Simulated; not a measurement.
Task: Isoelectronic series with 80 electrons, each ion in its NIST ground configuration. Calculated with a radial shooting solver on a logarithmic mesh with Libxc functionals: scalar-relativistic Kohn-Sham, r2SCAN, spin-unpolarised, spherical densities, finite nucleus; meta-GGA in the generalised Kohn-Sham scheme; Fermi nuclear charge, rms radius of each element as measured or else 0.836 A^(1/3) + 0.57 fm. Total energies (hartree) and orbital eigenvalues (eV):

ion    configuration  E (hartree)         6s         5d
Hg              [Hg]  -19620.2429    -7.0380   -10.2384
Tl+             [Hg]  -20242.8632   -16.5371   -23.2960
Bi3+            [Hg]  -21525.1003   -40.1636   -55.6020
Po4+            [Hg]  -22184.8995   -53.9658   -74.3635
At5+            [Hg]  -22857.4748   -68.9816   -94.6877
Rn6+            [Hg]  -23542.4019   -85.1588  -116.4939
Fr7+            [Hg]  -24240.5762  -102.4654  -139.7215
Ra8+            [Hg]  -24951.7428  -120.8744  -164.3261
Ac9+            [Hg]  -25676.3662  -140.3695  -190.2717
Th10+           [Hg]  -26413.8004  -160.9325  -217.5319
Pa11+           [Hg]  -27165.5041  -182.5628  -246.0815
U12+            [Hg]  -27929.9421  -205.2421  -275.9050
Np13+           [Hg]  -28709.4721  -228.9836  -306.9829
Pu14+           [Hg]  -29501.8238  -253.7657  -339.3066
Am15+           [Hg]  -30309.1659  -279.6056  -372.8615
Cm16+           [Hg]  -31131.6702  -306.5061  -407.6381
Bk17+           [Hg]  -31968.4219  -334.4596  -443.6306
Cf18+           [Hg]  -32819.9640  -363.4735  -480.8315
Es19+           [Hg]  -33686.9001  -393.5577  -519.2340

Estimate the row of Pb2+ ([Hg]).

Result: E (hartree) -20877.7738; 6s -27.6484; 5d -38.5199.

Run times: 20 timed runs behind this took 0.1 to 0.12 s of wall time each (median 0.11 s), on one thread (processor not recorded).
